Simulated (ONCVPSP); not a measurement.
francium (Fr): variants of one ONCV potential

Base potential:

```
Element                 : francium (Fr)
Generator               : ONCVPSP 4.0.1
Type                    : optimised norm-conserving Vanderbilt (ONCV)
Functional              : PBEsol
Relativity              : scalar-relativistic
Frozen core             : [Xe] 4f14 5d10
Valence charge          : 9
Reference configuration : 6s2 6p6 6d0.5 7s0.5
Partial waves           : 6s+7s: rc 2.75 bohr, ncon 4, nbas 7, qcut 5.8 1/bohr, 3 projectors, debl 1.3 Ha; 6p: rc 3.65 bohr, ncon 5, nbas 10, qcut 3 1/bohr, 2 projectors, debl 1.5 Ha; 6d: rc 4.00 bohr, ncon 4, nbas 7, qcut 2 1/bohr, 1 projector; f scattering state at 0.38 Ha: rc 3.55 bohr, ncon 4, nbas 9, qcut 2.7 1/bohr, 2 projectors, debl 0.5 Ha
Local potential         : polynomial inside 2.20 bohr (lpopt 5, dvloc0 2 Ha)
Core correction         : Teter function, fcfact 2.75, rcfact 1.75
```

All-electron outer shells of the reference configuration (PBEsol, scalar-relativistic, ld1.x):

```csv
shell,level (eV),outermost node (bohr),outermost maximum (bohr)
5d,-57.96,0.47,0.90
6s,-28.87,0.88,1.58
6p,-12.58,1.01,1.93
7s,-2.35,2.12,4.52
6d,-0.42,1.29,4.30
```

Cutoffs, loose and tight: the cutoffs (Ha) at which the residual kinetic energy of the hardest occupied pseudo-wave falls to 1 and 0.1 mHa per electron. They do not see the model core or the augmentation charge, which bear on the density cutoff. Test errors are all-electron minus pseudo excitation energies from the reference, over the configurations 6s2 6p6 6d0 7s1; 6s2 6p6 6d0 7s0; 6s2 6p6 6d0 7s0.5; 6s2 6p6 6d1 7s0. A dash means not determined; rows that change the core or the reference have their own tests.

For the base: The cutoffs count occupied waves only; projector 1 of the f channel, the hardest unoccupied one, needs 27 Ha at the loose tolerance.

| change | outcome | cutoff, loose | cutoff, tight | bound ghosts | GHOST(+) flags above zero | largest test error (meV) |
| --- | --- | --- | --- | --- | --- | --- |
| base | generated | 9.3 Ha | 11 Ha | none | s | -5.1 |
| p: rc 3.2 | generated | 9.3 Ha | 11 Ha | none | s | -5.1 |
| p: rc 3.62 | generated | 9.3 Ha | 11 Ha | none | s | -5.1 |
| p: rc 3.88 | generated | 9.3 Ha | 11 Ha | none | s | -5.1 |
| p: rc 4.26 | generated | 9.3 Ha | 11 Ha | none | s | -5.4 |
| p: rc 4.68 | generated | 9.3 Ha | 11 Ha | none | s | -6.5 |
| p: rc 5.06 | generated, projector energies reset by the program | 9.3 Ha | 11 Ha | none | s | -8.6 |
| p: rc 5.22 | generated, projector energies reset by the program | 9.3 Ha | 11 Ha | none | s | -9.6 |

What comes out with this change to the base: p: rc 2.98?

outcome: generated; cutoff, loose: 9.3 Ha; cutoff, tight: 16 Ha; bound ghosts: none; GHOST(+) flags above zero: s; largest test error (meV): -5.1.

What comes out with this change to the base: p: rc 2.58?

outcome: generated; cutoff, loose: 12 Ha; cutoff, tight: 46 Ha; bound ghosts: none; GHOST(+) flags above zero: s; largest test error (meV): -5.3.

Reading the sweep of the p radius (base included, trends over the rows without a ghost): The loose cutoff falls from 12 Ha at 2.58 to 9.3 Ha at 5.22 bohr. A larger radius leaves more room for a smooth pseudo-wave, so fewer plane waves are needed; a smaller one forces it to follow the all-electron wave where it bends sharply. The median size of the test errors (rows with all tests solved) stays near 0.8 meV.

Timing: 9 timed runs behind this needed 7.6 to 11 s of wall time each (median 8.7 s), on one thread (processor not recorded).
